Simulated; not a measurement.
GeH3(NHEt) (C₂H₉GeN), relaxed as a singlet with RKS r2SCAN-D4/def2-SVP, starting from the GFN2-xTB geometry. Force threshold 0.02 eV/Å.

Start:

```xyz
13

Ge    1.071   -0.783    1.605
H     1.281   -0.017    2.868
H     0.015   -1.839    1.769
H     2.344   -1.483    1.203
N     0.537    0.411    0.385
C     0.047    0.113   -0.944
C    -1.400    0.562   -1.134
H     0.583    1.398    0.573
H     0.678    0.589   -1.706
H     0.113   -0.969   -1.086
H    -2.039    0.075   -0.400
H    -1.748    0.305   -2.132
H    -1.481    1.638   -1.001
```

```
        step  energy (eV)  largest force component (eV/Å)  SCF passes
           1  -60216.5467                           0.827          18
           2  -60216.6284                           0.374          20
           3  -60216.6354                           0.100          20
           4  -60216.6363                           0.110          20
           5  -60216.6382                           0.126          19
6 (rejected)  -60216.6336                           0.898          24
           7  -60216.6445                           0.360          18
           8  -60216.6518                           0.442          18
           9  -60216.6573                           0.344          18
          10  -60216.6643                           0.266          19
          11  -60216.6779                           0.158          19
          12  -60216.6825                           0.096          19
          13  -60216.6840                           0.021          20
          14  -60216.6843                           0.008          20
          15  -60216.6845                           0.007          20
```

Force components are those of the run's own axes.

End:

```xyz
13

Ge    1.240   -0.769    1.609
H     1.374   -0.102    2.984
H     0.571   -2.148    1.719
H     2.649   -0.956    0.989
N     0.117    0.294    0.614
C    -0.176   -0.063   -0.767
C    -1.365    0.725   -1.300
H     0.319    1.289    0.707
H     0.691    0.075   -1.453
H    -0.412   -1.143   -0.797
H    -2.251    0.561   -0.667
H    -1.608    0.431   -2.334
H    -1.149    1.807   -1.304
```

By distances, no bond broke or formed. The bond that changes most is Ge1–N5, from 1.79 to 1.84 Å (atoms count from 1).

The force fell under the threshold at step 14, but the optimiser went on. No frequencies were taken in this run, so the end may be a saddle point.

Run time 12 s (4 threads of Intel Xeon 6975P-C on a shared host).
